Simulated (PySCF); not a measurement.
Isomers of C3H8BFO, one conformer each. Computed with core-valence-separated Tamm–Dancoff BHandHLYP/aug-pcX-1 (pcseg-1 on H) in PySCF, non-relativistic, gas phase, PBE0-D3(BJ)/def2-SVP geometry. The energies are unshifted.

P. `BO[C@H](C)CF`
Q. `CCB(F)OC`
R. `BOC(C)(C)F`

Main lines, eV (oscillator strength):
1. C K: 285.5 (0.027), 286.0 (0.022), 286.4 (0.062), 286.5 (0.041), 287.2 (0.007); O K: 531.5 (0.025), 534.9 (0.029), 535.8 (0.006); F K: 686.2 (0.034), 686.6 (0.006), 688.3 (0.004)
2. C K: 285.5 (0.012), 286.0 (0.010), 286.2 (0.024), 286.7 (0.024), 286.9 (0.053); O K: 531.5 (0.026), 534.4 (0.023), 534.7 (0.004), 536.0 (0.007); F K: 685.5 (0.026), 686.7 (0.010), 688.0 (0.006)
3. C K: 284.9 (0.011), 285.2 (0.006), 285.4 (0.005), 285.8 (0.021), 286.0 (0.027); O K: 532.7 (0.025), 533.9 (0.003), 534.1 (0.017), 535.2 (0.006); F K: 685.5 (0.017), 688.1 (0.002), 688.3 (0.004)
Listed: the first five lines at most of each edge with a tenth or more of its strongest line's intensity; roots within 0.03 eV on the same or equivalent atoms are summed. Only the lowest roots were sought, and the top ones are left out.

Task: Which spectrum belongs to which isomer?

Result: 1 = R, 2 = P, 3 = Q.
- P: first C line listed at 285.5 eV, hole on the methyl carbon; first O line listed at 531.5 eV, hole on the boron-bound oxygen; first F line listed at 685.5 eV, hole on the alkyl fluorine.
- Q: first C line listed at 284.9 eV, hole on the sp3 carbon bound to boron; first O line listed at 532.7 eV, hole on the boron-bound oxygen; first F line listed at 685.5 eV, hole on the boron-bound fluorine.
- R: first C line listed at 285.5 eV, hole on the methyl carbon; first O line listed at 531.5 eV, hole on the boron-bound oxygen; first F line listed at 686.2 eV, hole on the alkyl fluorine.

Task: What are the ground-state energies of the isomers at BHandHLYP/aug-pcX-1 (pcseg-1 on H), relative to the lowest?

Result: P 247.6, Q 0.0, R 206.0 kJ/mol (electronic energies on these geometries, no dispersion or zero-point terms).

Timing: 3 timed runs behind this (inputs of 14 atoms) took 54 to 76 s of wall time each, on one thread (processor not recorded).
